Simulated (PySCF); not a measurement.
hexane (C₆H₁₄), singlet, geometry from GFN2-xTB; SCAN/STO-3G run with PySCF.

Starting point, a job that works:

The PySCF input:
```python
from pyscf import gto, scf, dft

mol = gto.M(
    atom='''
C     2.844660    0.875284   -0.363333
C     1.834965    0.041423    0.415963
C     0.454312    0.064508   -0.235878
C    -0.560375   -0.762179    0.550952
C    -1.926619   -0.855497   -0.129382
C    -2.668120    0.475553   -0.174291
H     2.948184    0.497893   -1.378536
H     2.522611    1.913176   -0.416410
H     3.820599    0.843247    0.115703
H     2.188230   -0.990690    0.477858
H     1.757957    0.425177    1.436054
H     0.114427    1.099229   -0.304934
H     0.529932   -0.330339   -1.252127
H    -0.683510   -0.330329    1.547158
H    -0.163982   -1.773062    0.677887
H    -1.797000   -1.232778   -1.146484
H    -2.537362   -1.579826    0.415310
H    -2.774041    0.885533    0.827937
H    -3.661875    0.339937   -0.595508
H    -2.137105    1.198278   -0.788088
''',
    basis='sto-3g',
    charge=0,
    spin=0,
    verbose=4,
)

mf = dft.RKS(mol)
mf.xc = 'scan'
mf.kernel()
```

It converges to -234.16269 Eh.

Edit:
```diff
 mf.xc = 'scan'
+mf.disp = 'd3-bj'
 mf.kernel()
```

Problem. Predict the outcome of the edited job.

Solution. The dispersion key is misspelt. The program stops before any SCF cycle: `ValueError: Unknown dispersion version d3-bj.`.

Edit:
```diff
 mf = dft.RKS(mol)
-mf.xc = 'scan'
+mf0 = mf
+mf = mf0.density_fit(auxbasis='def2-universal-jkfit')
+mf0.xc = 'scan'
 mf.kernel()
```

Problem. What does the program do after this edit?

Solution. xc was set on the first object after density_fit() had made a second one. The run ends without an error, but with the wrong result: -231.98591 Eh against -234.16269 Eh for the correct input (2.18 Eh). Signs: functional in use LDA,VWN in place of scan.

Edit:
```diff
     atom='''
-C     2.844660    0.875284   -0.363333
-C     1.834965    0.041423    0.415963
-C     0.454312    0.064508   -0.235878
-C    -0.560375   -0.762179    0.550952
-C    -1.926619   -0.855497   -0.129382
-C    -2.668120    0.475553   -0.174291
-H     2.948184    0.497893   -1.378536
-H     2.522611    1.913176   -0.416410
-H     3.820599    0.843247    0.115703
-H     2.188230   -0.990690    0.477858
-H     1.757957    0.425177    1.436054
-H     0.114427    1.099229   -0.304934
-H     0.529932   -0.330339   -1.252127
-H    -0.683510   -0.330329    1.547158
-H    -0.163982   -1.773062    0.677887
-H    -1.797000   -1.232778   -1.146484
-H    -2.537362   -1.579826    0.415310
-H    -2.774041    0.885533    0.827937
-H    -3.661875    0.339937   -0.595508
-H    -2.137105    1.198278   -0.788088
+C     2.84465970    0.87528423   -0.36333341
+C     1.83496457    0.04142268    0.41596278
+C     0.45431163    0.06450807   -0.23587776
+C    -0.56037469   -0.76217905    0.55095191
+C    -1.92661915   -0.85549654   -0.12938200
+C    -2.66811992    0.47555322   -0.17429134
+H     2.94818417    0.49789316   -1.37853596
+H     2.52261146    1.91317558   -0.41641002
+H     3.82059931    0.84324737    0.11570290
+H     2.18823042   -0.99069048    0.47785774
+H     1.75795726    0.42517658    1.43605414
+H     0.11442670    1.09922905   -0.30493445
+H     0.52993239   -0.33033916   -1.25212694
+H    -0.68351000   -0.33032935    1.54715753
+H    -0.16398162   -1.77306217    0.67788735
+H    -1.79700008   -1.23277838   -1.14648372
+H    -2.77404085    0.88553288    0.82793733
+H    -3.66187496    0.33993728   -0.59550812
+H    -2.13710500    1.19827792   -0.78808825
 ''',
```

Problem. What does the program do after this edit?

Solution. The line of atom 17 (H) was lost. The program stops before any SCF cycle: `RuntimeError: Electron number 49 and spin 0 are not consistent`.

Edit:
```diff
     atom='''
-C     2.844660    0.875284   -0.363333
-C     1.834965    0.041423    0.415963
-C     0.454312    0.064508   -0.235878
-C    -0.560375   -0.762179    0.550952
-C    -1.926619   -0.855497   -0.129382
-C    -2.668120    0.475553   -0.174291
-H     2.948184    0.497893   -1.378536
-H     2.522611    1.913176   -0.416410
-H     3.820599    0.843247    0.115703
-H     2.188230   -0.990690    0.477858
-H     1.757957    0.425177    1.436054
-H     0.114427    1.099229   -0.304934
-H     0.529932   -0.330339   -1.252127
-H    -0.683510   -0.330329    1.547158
-H    -0.163982   -1.773062    0.677887
-H    -1.797000   -1.232778   -1.146484
-H    -2.537362   -1.579826    0.415310
-H    -2.774041    0.885533    0.827937
-H    -3.661875    0.339937   -0.595508
-H    -2.137105    1.198278   -0.788088
+C     2.84465970    0.87528423   -0.36333341
+C     1.83496457    0.04142268    0.41596278
+C     0.45431163    0.06450807   -0.23587776
+C    -0.56037469   -0.76217905    0.55095191
+C    -1.92661915   -0.85549654   -0.12938200
+C    -2.66811992    0.47555322   -0.17429134
+H     2.94818417    0.49789316   -1.37853596
+H     2.52261146    1.91317558   -0.41641002
+H     3.82059931    0.84324737    0.11570290
+H     2.18823042   -0.99069048    0.47785774
+H     1.75795726    0.42517658    1.43605414
+H     0.11442670    1.09922905   -0.30493445
+H     0.52993239   -0.33033916   -1.25212694
+H    -0.68351000   -0.33032935    1.54715753
+H    -0,16398162   -1.77306217    0.67788735
+H    -1.79700008   -1.23277838   -1.14648372
+H    -2.53736227   -1.57982572    0.41530952
+H    -2.77404085    0.88553288    0.82793733
+H    -3.66187496    0.33993728   -0.59550812
+H    -2.13710500    1.19827792   -0.78808825
 ''',
```

Problem. Predict the outcome of the edited job.

Solution. A coordinate of atom 15 has a decimal comma. The run doesn't converge: `SCF not converged.`.

Edit:
```diff
     spin=0,
+    unit='Bohr',
 )
```

Problem. Predict the outcome of the edited job.

Solution. unit='Bohr' was typed over coordinates in ångström. The run ends without an error, but with the wrong result: -217.45958 Eh against -234.16269 Eh for the correct input (16.70 Eh). Signs: nuclear repulsion 469.91 Eh in place of 248.67 Eh.
